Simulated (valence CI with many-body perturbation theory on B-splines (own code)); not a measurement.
**Sg LVII: E2, M1 decay**

Method: configuration interaction combined with many-body perturbation theory (CI+MBPT): four valence electrons over a frozen Dirac-Fock core [Kr] 4d10, a basis of 8 s, 8 p, 9 d, 9 f, 6 g, 3 h, 2 i functions for each j, with the one-electron correlation potential Σ1 (screened to all orders), the two-electron term Σ2, the three-electron term Σ3, Breit, model QED; selected single and double excitations, second order for the rest, scaled by the run's own slope (own B-spline code, finite nucleus).

The last digits are not significant, and no measured levels were compared; by estimate large intervals hold to a few tenths of a per cent, small ones and those within an open d or f shell to about a per cent. Core correlation moves these levels by up to 14000 cm⁻¹, and in measured spectra 5 to 20 % of such shifts remained as error; rates that hang on mixing are uncertain with them. Only levels of the ground parity were solved; by the run's estimate the other parity begins above the list, which can be wrong where configurations are misplaced. The start configuration was taken from a lighter ion of the sequence.

Lines 1 to 50 of 120 in falling wavelength, among levels below 97.253 eV, chosen from the decays that carry over 1 % of a level's rate. Wavelengths and rates use the calculated energies. Electric multipoles are in the length gauge, E1 and E2 with the static RPA response of the core. S is in atomic units (e²a₀⁴ for E2 and M2, e²a₀⁶ for E3), for M1 in squared Bohr magnetons. Weak lines are less certain than strong ones. Lines between different terms over intervals too small for the method are left out, as are lines whose strength nearly cancels.

Levels are named by their leading jj configuration (3d3/2^4 stands for four electrons in 3d with j = 3/2), which in mixed levels can hold well under half, so a name can repeat and another be missing. Letters in brackets count levels of one name in rising energy.

| λ vac (nm) | Upper | Lower | Type | A (s⁻¹) | S (a.u.) |
| --- | --- | --- | --- | --- | --- |
| 2059 | (4f5/2^3 4f7/2) J=8 | (4f5/2^3 4f7/2) J=7 | M1 | 8.34e-01 | 4.59e+00 |
| 1372 | (4f5/2^3 4f7/2) J=7 | (4f5/2^3 4f7/2) J=6 [a] | M1 | 5.03e+00 | 7.22e+00 |
| 308.8 | (4f5/2^3 4f7/2) J=3 [c] | (4f5/2^3 4f7/2) J=4 [c] | M1 | 3.64e+02 | 2.78e+00 |
| 199.9 | (4f5/2^3 4f7/2) J=6 [a] | (4f5/2^3 4f7/2) J=5 [a] | M1 | 2.23e+03 | 8.57e+00 |
| 183.4 | (4f5/2^4) J=2 | (4f5/2^4) J=4 | E2 | 3.98e-02 | 3.69e-03 |
| 179.0 | (4f5/2^3 4f7/2) J=5 [b] | (4f5/2^3 4f7/2) J=6 [a] | M1 | 4.28e+02 | 1.00e+00 |
| 168.9 | (4f5/2^3 4f7/2) J=2 [c] | (4f5/2^3 4f7/2) J=1 [b] | M1 | 2.92e+03 | 2.61e+00 |
| 147.7 | (4f5/2^3 4f7/2) J=4 [b] | (4f5/2^3 4f7/2) J=3 [b] | M1 | 2.12e+03 | 2.28e+00 |
| 133.5 | (4f5/2^3 4f7/2) J=5 [b] | (4f5/2^3 4f7/2) J=4 [a] | M1 | 2.18e+03 | 2.11e+00 |
| 126.4 | (4f5/2^3 4f7/2) J=4 [b] | (4f5/2^3 4f7/2) J=3 [a] | M1 | 3.10e+02 | 2.09e-01 |
| 120.9 | (4f5/2^3 4f7/2) J=5 [c] | (4f5/2^3 4f7/2) J=4 [b] | M1 | 2.68e+03 | 1.93e+00 |
| 118.9 | (4f5/2^3 4f7/2) J=3 [c] | (4f5/2^3 4f7/2) J=4 [b] | M1 | 7.76e+02 | 3.39e-01 |
| 118.0 | (4f5/2^3 4f7/2) J=4 [c] | (4f5/2^3 4f7/2) J=5 [b] | M1 | 1.84e+03 | 1.01e+00 |
| 115.1 | (4f5/2^3 4f7/2) J=6 [b] | (4f5/2^3 4f7/2) J=5 [b] | M1 | 8.49e+02 | 6.24e-01 |
| 105.2 | (4f5/2^2 4f7/2^2) J=6 [b] | (4f5/2^2 4f7/2^2) J=6 [a] | M1 | 2.45e+03 | 1.37e+00 |
| 94.44 | (4f5/2^3 4f7/2) J=5 [b] | (4f5/2^3 4f7/2) J=5 [a] | M1 | 1.84e+03 | 6.31e-01 |
| 92.60 | (4f5/2^3 4f7/2) J=4 [b] | (4f5/2^3 4f7/2) J=4 [a] | M1 | 3.05e+02 | 8.07e-02 |
| 86.37 | (4f5/2^3 4f7/2) J=5 [c] | (4f5/2^3 4f7/2) J=5 [b] | M1 | 1.29e+03 | 3.39e-01 |
| 83.75 | (4f5/2^3 4f7/2) J=4 [c] | (4f5/2^3 4f7/2) J=3 [b] | M1 | 1.66e+04 | 3.25e+00 |
| 82.96 | (4f5/2^4) J=0 | (4f5/2^4) J=2 | E2 | 9.20e+00 | 3.23e-03 |
| 73.82 | (4f5/2^3 4f7/2) J=6 [b] | (4f5/2^3 4f7/2) J=7 | M1 | 1.72e+03 | 3.34e-01 |
| 72.66 | (4f5/2^2 4f7/2^2) J=3 [b] | (4f5/2^3 4f7/2) J=3 [c] | M1 | 5.68e+03 | 5.65e-01 |
| 72.44 | (4f5/2^3 4f7/2) J=3 [c] | (4f5/2^3 4f7/2) J=2 [b] | M1 | 1.47e+03 | 1.45e-01 |
| 71.97 | (4f5/2^3 4f7/2) J=2 [c] | (4f5/2^3 4f7/2) J=2 [b] | M1 | 3.87e+03 | 2.67e-01 |
| 71.97 | (4f5/2^3 4f7/2) J=4 [b] | (4f5/2^3 4f7/2) J=5 [a] | M1 | 7.82e+02 | 9.72e-02 |
| 70.05 | (4f5/2^3 4f7/2) J=6 [b] | (4f5/2^3 4f7/2) J=6 [a] | M1 | 5.54e+02 | 9.18e-02 |
| 65.89 | (4f5/2^3 4f7/2) J=3 [c] | (4f5/2^3 4f7/2) J=3 [b] | M1 | 4.05e+03 | 3.00e-01 |
| 63.87 | (4f5/2^2 4f7/2^2) J=5 [b] | (4f5/2^3 4f7/2) J=6 [b] | M1 | 4.50e+03 | 4.78e-01 |
| 62.79 | (4f5/2^3 4f7/2) J=3 [c] | (4f5/2^3 4f7/2) J=2 [a] | M1 | 4.66e+03 | 3.00e-01 |
| 62.61 | (4f5/2^3 4f7/2) J=4 [c] | (4f5/2^3 4f7/2) J=4 [a] | M1 | 5.50e+03 | 4.50e-01 |
| 62.44 | (4f5/2^3 4f7/2) J=2 [c] | (4f5/2^3 4f7/2) J=2 [a] | M1 | 2.24e+03 | 1.01e-01 |
| 61.28 | (4f5/2^3 4f7/2) J=3 [c] | (4f5/2^3 4f7/2) J=3 [a] | M1 | 5.89e+02 | 3.52e-02 |
| 60.95 | (4f5/2^3 4f7/2) J=2 [c] | (4f5/2^3 4f7/2) J=3 [a] | M1 | 1.82e+03 | 7.65e-02 |
| 60.43 | (4f5/2^2 4f7/2^2) J=4 [c] | (4f5/2^3 4f7/2) J=4 [c] | M1 | 2.33e+04 | 1.71e+00 |
| 58.82 | (4f5/2^2 4f7/2^2) J=3 [b] | (4f5/2^3 4f7/2) J=4 [c] | M1 | 1.02e+04 | 5.38e-01 |
| 58.26 | (4f5/2^3 4f7/2) J=5 [c] | (4f5/2^3 4f7/2) J=6 [a] | M1 | 1.16e+03 | 9.32e-02 |
| 54.80 | (4f5/2^2 4f7/2^2) J=0 [a] | (4f5/2^3 4f7/2) J=1 [b] | M1 | 2.06e+04 | 1.26e-01 |
| 52.45 | (4f5/2^3 4f7/2) J=4 [c] | (4f5/2^3 4f7/2) J=5 [a] | M1 | 3.90e+02 | 1.88e-02 |
| 52.43 | (4f5/2^3 4f7/2) J=5 [c] | (4f5/2^3 4f7/2) J=4 [a] | M1 | 3.17e+03 | 1.86e-01 |
| 52.06 | (4f5/2^3 4f7/2) J=3 [c] | (4f5/2^3 4f7/2) J=4 [a] | M1 | 5.83e+02 | 2.14e-02 |
| 51.87 | (4f5/2^3 4f7/2) J=6 [b] | (4f5/2^3 4f7/2) J=5 [a] | M1 | 8.94e+02 | 6.02e-02 |
| 50.41 | (4f5/2^2 4f7/2^2) J=5 [a] | (4f5/2^3 4f7/2) J=5 [b] | M1 | 6.46e+04 | 3.37e+00 |
| 49.90 | (4f5/2^2 4f7/2^2) J=4 [b] | (4f5/2^3 4f7/2) J=4 [b] | M1 | 2.48e+04 | 1.03e+00 |
| 48.86 | (4f5/2^2 4f7/2^2) J=6 [a] | (4f5/2^3 4f7/2) J=6 [a] | M1 | 6.12e+04 | 3.44e+00 |
| 46.60 | (4f5/2^3 4f7/2) J=1 [b] | (4f5/2^4) J=0 | M1 | 2.45e+05 | 2.75e+00 |
| 46.45 | (4f5/2^3 4f7/2) J=1 [a] | (4f5/2^4) J=2 | M1 | 1.88e+05 | 2.09e+00 |
| 46.04 | (4f5/2^2 4f7/2^2) J=4 [c] | (4f5/2^3 4f7/2) J=4 [b] | M1 | 1.20e+04 | 3.92e-01 |
| 45.11 | (4f5/2^3 4f7/2) J=5 [c] | (4f5/2^3 4f7/2) J=5 [a] | M1 | 2.75e+03 | 1.03e-01 |
| 45.10 | (4f5/2^2 4f7/2^2) J=3 [b] | (4f5/2^3 4f7/2) J=4 [b] | M1 | 4.89e+04 | 1.16e+00 |
| 44.46 | (4f5/2^3 4f7/2) J=5 [a] | (4f5/2^4) J=4 | M1 | 3.91e+05 | 1.40e+01 |

Time and hardware: the calculation behind this needed 4.4 min of wall time on one thread of Intel Xeon at 2.3 GHz. The host was shared with other jobs.
